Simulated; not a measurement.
Reactions of ClH3SSn (`[SH][SnH2][Cl]`).

Gas-phase electronic energies from the program, PBE0-D4/def2-TZVP geometries. CCSD(T)/CBS is the MP2 limit (def2-TZVPP, def2-QZVPP) plus CCSD(T) − MP2 in def2-TZVPP, frozen cores. This one scheme is used for every species. Functionals use def2-TZVPP. Elements past krypton have def2 core potentials. For Br, Ge, Sn outer-core shells are correlated without core-valence functions, which leaves a few kJ/mol of doubt a bond. Scalar relativity is left out up to krypton. Each species was taken in one conformer, which may not be the lowest.

| reaction | PBE0-D4 (kJ/mol) | ωB97X-V (kJ/mol) | CCSD(T)/CBS(def2) (kJ/mol) |
| --- | --- | --- | --- |
| `[SH][SnH2][Cl]` + NH₃ → `[NH2][SnH2][Cl]` + H₂S | 65 | 57 | 60 |
| `[SH][SnH2][Cl]` + `O[SiH3]` → `[SiH3][O][SnH2][Cl]` + H₂S | 30 | 19 | 19 |
| `[SH][SnH2][Cl]` + `C#N` → `N#[C][SnH2][Cl]` + H₂S | 49 | 42 | 45 |
| `[SH][SnH2][Cl]` + `F[CH2][GeH2][Br]` → `F[CH2][SnH2][SH]` + `[Cl][GeH2][Br]` | 33 | 34 | 35 |
| `[SH][SnH2][Cl]` + CH₃OH → `O[CH2][SnH2][SH]` + HCl | 116 | 121 | 116 |

Largest T1 diagnostic: 0.014, for `C#N`.

Wall times of runs on species here (2 to 10 atoms): PBE0-D4/def2-TZVPP single point (14 runs), 0.2 to 3.3 s each; PBE0-D4/def2-TZVP vibrational analysis (12 runs), 1.5 s to 3.5 min each. They ran on 2 to 4 threads of various AMD EPYC, Arm Neoverse and Intel Xeon processors (where recorded). Some hosts were shared, and the program was a development build.
